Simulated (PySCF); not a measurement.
## Circular dichroism: C$_{5}$H$_{8}$BClO

Geometry:
| atom | x (Å) | y (Å) | z (Å) |
| --- | --- | --- | --- |
| B1 | -1.815 | 0.345 | 0.282 |
| C2 | -1.055 | -0.216 | -0.959 |
| O3 | -0.781 | -0.876 | 0.306 |
| C4 | 0.508 | -0.596 | 0.716 |
| C5 | 1.018 | -1.152 | 1.800 |
| C6 | 1.162 | 0.375 | -0.227 |
| C7 | 0.255 | 0.358 | -1.459 |
| Cl8 | 0.025 | 1.999 | -2.139 |
| H9 | -2.903 | -0.044 | 0.483 |
| H10 | -1.414 | 1.309 | 0.818 |
| H11 | -1.520 | -0.920 | -1.645 |
| H12 | 0.439 | -1.822 | 2.411 |
| H13 | 2.024 | -0.941 | 2.109 |
| H14 | 1.176 | 1.371 | 0.222 |
| H15 | 2.189 | 0.095 | -0.457 |
| H16 | 0.684 | -0.234 | -2.272 |

Level of theory: PySCF 2.14.0, TDDFT PBE0/def2-SVPD circular dichroism and optical rotation, one conformer, gas phase. Geometry: GFN2-xTB.

The bonding changed while the geometry was optimised; results refer to the coordinates, not to the name. States above about 7.6 eV (minus the energy of the highest occupied orbital) lie near or above the ionisation threshold and depend on the basis.

Q: Assign R or S to each stereocentre.

A: C2 S, C7 S.

Q: Which excitations and rotatory strengths does the calculation give?

A: Rotatory strengths R in 10⁻⁴⁰ esu² cm², velocity form and length form (origin at the centre of mass); f in length form.
```
state  E (eV)  λ (nm)      f  R (velocity)  R (length)                                    main
    1    6.26     198  0.114         -32.4       -32.5        HOMO→LUMO 0.74, HOMO→LUMO+1 0.12
    2    6.53     190  0.029          +7.0        +7.1                        HOMO→LUMO+1 0.81
    3    6.95     178  0.018          +2.0        +2.9    HOMO−2→LUMO 0.29, HOMO−1→LUMO+1 0.14
    4    7.00     177  0.005          -0.9        -0.9    HOMO−3→LUMO 0.40, HOMO−3→LUMO+1 0.19
    5    7.04     176  0.034         -25.8       -26.2      HOMO→LUMO+2 0.53, HOMO−1→LUMO 0.23
    6    7.16     173  0.062         +38.9       +41.1      HOMO−2→LUMO 0.34, HOMO−1→LUMO 0.18
    7    7.37     168  0.021         +10.5       +10.8    HOMO−4→LUMO 0.36, HOMO−2→LUMO+1 0.22
    8    7.42     167  0.086         -36.1       -37.2    HOMO→LUMO+3 0.46, HOMO−1→LUMO+1 0.23
    9    7.45     166  0.034         +19.1       +18.4    HOMO−1→LUMO+1 0.39, HOMO→LUMO+3 0.37
   10    7.54     165  0.005         -13.6       -14.1    HOMO−3→LUMO+1 0.31, HOMO−4→LUMO 0.23
   11    7.60     163  0.015         -32.6       -32.6  HOMO−3→LUMO+1 0.27, HOMO−2→LUMO+1 0.25
   12    7.75     160  0.022          +8.6        +9.9    HOMO→LUMO+4 0.69, HOMO−1→LUMO+2 0.09
```

Among the states computed, the strongest CD band (largest |R|) is state 6. The largest dissymmetry factor in size, g = 4R/(D+G), with D and G the electric and magnetic dipole strengths, is -0.032 for state 10 (velocity form, f = 0.005), among bands with |R| over 0.5. The mirror image has the same energies and oscillator strengths and all R with the opposite sign.

A run of the PySCF calculation behind this (16 atoms in its input) took 86 s of wall time on one thread of Arm Neoverse V2, with a peak memory of 1 GiB. The host was shared with other jobs, which can slow a run.
